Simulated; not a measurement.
`C=CC[SiH](F)F` + H₂ → `C=CC[SiH2]F` + H–F  (hydrogenolysis of the Si–F bond)

Computed with an electronic-structure code on PBE0-D4/def2-TZVP structures; ΔE is electronic, products minus reactants. CBS: MP2 limit from def2 TZ/QZ plus the TZ coupled-cluster correction, frozen cores. This one scheme is used for every species. DFT in def2-TZVPP. HSE06 is defined as in plane-wave codes. Each species was taken in one conformer, which may not be the lowest.

```
             level  ΔE (kcal/mol)  difference from CCSD(T)/CBS
           BLYP-D4           33.6                          1.1
               PBE           30.9                         -1.6
            r2SCAN           34.6                          2.1
              PBE0           30.8                         -1.7
             HSE06           30.7                         -1.8
       HF/def2-SVP           28.7                         -3.8
    MP2/def2-TZVPP           33.1                          0.6
   CCSD/def2-TZVPP           32.1                         -0.4
SCS-MP2/def2-QZVPP           33.2                          0.7
     MP2/CBS(def2)           33.3                          0.8
       CCSD(T)/CBS           32.5                            0
```

Problem. What do rigid-rotor, harmonic-oscillator terms from PBE0-D4/def2-TZVP frequencies (298.15 K, 1 bar) make of the CCSD(T)/CBS value? (Estimate.)

Solution. Computed: ΔZPE = +2.7 kcal/mol, ΔH = +34.8 kcal/mol, ΔS = 24 J/(mol·K), ΔG = +33.1 kcal/mol.

Largest T1 diagnostic among the species: 0.011.

Leaving LDA and LC-ωPBE aside and taking each functional with its dispersion term where it has one, the values, not all of them listed here, spread over 3.7 kcal/mol, from HSE06-D4 to r2SCAN-D4. LDA lies +0.8 kcal/mol from PBE without D4. At CCSD(T), def2-SVP lies −2.9 kcal/mol from the extrapolated value and def2-TZVPP −0.1 kcal/mol. From r2SCAN to r2SCAN0 (25 % exact exchange), in def2-TZVPP and without D4, ΔE moves by −1.0 kcal/mol.

CCSD(T)/CBS has its own doubt, a few kJ/mol and more with outer-core shells, so smaller differences from it don't rank the levels.

Wall-clock times of runs on species here (2 to 12 atoms): CCSD(T)/def2-QZVPP single point (2 runs), 0.15 to 0.75 s each on 2 threads; PBE0-D4/def2-TZVPP single point (4 runs), 0.05 to 6 s each on 2 to 4 threads; CCSD(T)/def2-SVP single point (4 runs), 0.1 to 17 s each on 2 to 4 threads; PBE0-D4/def2-TZVP vibrational analysis (4 runs), 0.15 s to 5.9 min each on 2 to 4 threads, plus one NVIDIA H100 GPU for one of the runs. They ran on AMD EPYC 7R13 or Arm Neoverse N1 (where recorded). Some hosts and some GPUs were shared, and the program was a development build.
